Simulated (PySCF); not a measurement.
A PySCF script (with the pyscf-properties extension) for the NMR shieldings of `CCC#C[BH2-][AsH3+]`, C₄H₁₀AsB, on a GFN2-xTB geometry:

```python
import basis_set_exchange as bse
import numpy as np
from pyscf import gto, dft
from pyscf.prop import nmr

atoms = """
C    -2.316790    0.837831    0.706527
C    -1.981228    0.669178   -0.776764
C    -0.619661    0.189713   -0.944078
C     0.512497   -0.210746   -1.060685
B     1.951831   -0.728254   -1.256306
As    2.438169   -0.821025    0.872302
H    -2.222431   -0.114206    1.226132
H    -3.335526    1.200722    0.827232
H    -1.636136    1.549727    1.170565
H    -2.092082    1.627859   -1.293492
H    -2.673097   -0.045494   -1.234152
H     2.736825    0.045456   -1.695689
H     2.060877   -1.853195   -1.618695
H     3.572559   -1.193139    1.789997
H     1.442741   -1.580548    1.667886
H     2.153853    0.435064    1.607809
"""
names = dict.fromkeys(["C", "B", "As", "H"], "pcSseg-1")
basis = {el: gto.basis.parse(bse.get_basis(n, elements=[el], fmt="nwchem")) for el, n in names.items()}
mol = gto.M(atom=atoms, basis=basis, charge=0, verbose=0)
mf = dft.RKS(mol, xc="PBE0")
mf.grids.level = 2
mf.grids.alignment = dft.numint.BLKSIZE   # the property module wants whole blocks of grid points
mf.conv_tol = 1e-9
mf.kernel()

calc = nmr.RKS(mf)   # GIAO
C = mf.mo_coeff
Co = C[:, mf.mo_occ > 0]
resp = mf.gen_response(singlet=True, hermi=2)
def vind(x):   # induced exchange potential for any number of trial vectors
    d = np.einsum("pi,xij,qj->xpq", C, 2 * x.reshape(-1, C.shape[1], Co.shape[1]), Co, optimize=True)
    return np.einsum("xpq,pi,qj->xij", resp(d - d.transpose(0, 2, 1)), C, Co, optimize=True).ravel()
mo1, _ = nmr.rhf.solve_mo1(calc, with_cphf=vind)
sigma = calc.kernel(mo1)
for i, s in enumerate(sigma):   # ppm
    w = np.linalg.eigvalsh((s + s.T) / 2)
    print("%2d %-2s iso %8.1f  s11 %8.1f  s22 %8.1f  s33 %8.1f" % (i, mol.atom_pure_symbol(i), w.mean(), *w))
```

**Question.** What are the results?

**Answer.** 
```
 0 C  iso    169.1  s11    156.1  s22    164.9  s33    186.1
 1 C  iso    169.6  s11    160.2  s22    169.0  s33    179.6
 2 C  iso     68.6  s11    -27.7  s22     -1.5  s33    235.0
 3 C  iso     93.8  s11      4.1  s22     12.4  s33    265.0
 4 B  iso    125.1  s11    109.5  s22    117.1  s33    148.8
 5 As iso   1769.4  s11   1716.2  s22   1735.8  s33   1856.3
 6 H  iso     30.5  s11     27.0  s22     29.3  s33     35.3
 7 H  iso     30.6  s11     26.1  s22     27.5  s33     38.1
 8 H  iso     30.5  s11     27.0  s22     29.3  s33     35.3
 9 H  iso     29.3  s11     24.1  s22     28.1  s33     35.7
10 H  iso     29.3  s11     24.1  s22     28.1  s33     35.7
11 H  iso     28.7  s11     24.8  s22     28.2  s33     33.1
12 H  iso     28.7  s11     24.8  s22     28.2  s33     33.1
13 H  iso     27.5  s11     20.3  s22     20.5  s33     41.7
14 H  iso     28.5  s11     21.5  s22     23.7  s33     40.1
15 H  iso     28.5  s11     21.5  s22     23.7  s33     40.2
```

These numbers come from an equivalent density-fitted implementation of the same equations, which agrees with the script to about 0.01 ppm for H and up to a few tenths of a ppm for heavy atoms, so last digits may differ.

Relativistic effects, spin–orbit coupling among them, are left out; they matter for As and for the light atoms bonded to it.

Size and cost of the density-fitted run: 176 basis functions, 24 s wall time on 1 thread of an Arm Neoverse V2, shared host; peak memory 0.86 GiB.
